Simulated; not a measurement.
Isoelectronic series with 34 electrons, all held in the configuration [Ar] 3d10 4s2 4p4, which need not be the ground one along the series. Calculated with a radial shooting solver on a logarithmic mesh with Libxc functionals: scalar-relativistic Kohn-Sham, PBE, spin-polarised, spherical densities, finite nucleus; open shells are filled with parallel spins first (spin-orbit coupling, left out, can overturn this in heavy ions); Fermi nuclear charge, rms radius of each element as measured or else 0.836 A^(1/3) + 0.57 fm. Total energies (hartree) and mean radii <r> (bohr):

Se: E (hartree) -2429.97348; 4p down 2.344; 4p up 2.277
Ru10+: E (hartree) -4500.56924; 4p down 0.9962; 4p up 0.9941
In15+: E (hartree) -5798.87131; 4p down 0.8018; 4p up 0.8007
Xe20+: E (hartree) -7278.13840; 4p down 0.6733; 4p up 0.6727
Pr25+: E (hartree) -8943.9166; 4p down 0.5810; 4p up 0.5805
Gd30+: E (hartree) -10802.7623; 4p down 0.5109; 4p up 0.5106
Tm35+: E (hartree) -12862.5786; 4p down 0.4558; 4p up 0.4556
W40+: E (hartree) -15132.5360; 4p down 0.4111; 4p up 0.4110
Au45+: E (hartree) -17623.7048; 4p down 0.3741; 4p up 0.3740
Po50+: E (hartree) -20349.0626; 4p down 0.3429; 4p up 0.3428
Ac55+: E (hartree) -23324.4402; 4p down 0.3162; 4p up 0.3161
Pu60+: E (hartree) -26568.2933; 4p down 0.2930; 4p up 0.2930
Es65+: E (hartree) -30106.2196; 4p down 0.2727; 4p up 0.2727

Cost: 13 timed runs behind this took 0.16 to 0.19 s of wall time each (median 0.17 s), on one thread (processor not recorded).
